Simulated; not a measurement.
Correlation energies from several functionals, in hartree. Species: Al2+ [Ne] 3s1; Rg [Rn] 5f14 6d10 7s1. Calculated with a radial shooting solver on a logarithmic mesh with Libxc functionals: non-relativistic Kohn-Sham, r2SCAN, spin-polarised, spherical densities, point nucleus; meta-GGA in the generalised Kohn-Sham scheme. Every spin shell is full or empty, so the densities are truly spherical. Functionals are evaluated on that one density, not self-consistently.

[
 {"functional": "PW92", "Al2+": "-0.87724", "Rg": "-12.087"},
 {"functional": "PZ", "Al2+": "-0.87410", "Rg": "-12.104"},
 {"functional": "Wigner", "Al2+": "-0.54240", "Rg": "-6.0202"},
 {"functional": "PBEsol", "Al2+": "-0.46469", "Rg": "-8.1644"},
 {"functional": "LYP", "Al2+": "-0.44285", "Rg": "-6.1978"},
 {"functional": "PW91", "Al2+": "-0.43491", "Rg": "-7.8515"},
 {"functional": "OP (B88)", "Al2+": "-0.43160", "Rg": "-6.1179"},
 {"functional": "TPSS", "Al2+": "-0.39437", "Rg": "-7.3457"},
 {"functional": "SCAN", "Al2+": "-0.38956", "Rg": "-7.3974"},
 {"functional": "r2SCAN", "Al2+": "-0.39285", "Rg": "-7.3959"}
]

Time and hardware: of two timed runs behind this, the shorter took 0.2 s of wall time and the longer 0.6 s, on one thread (processor not recorded).
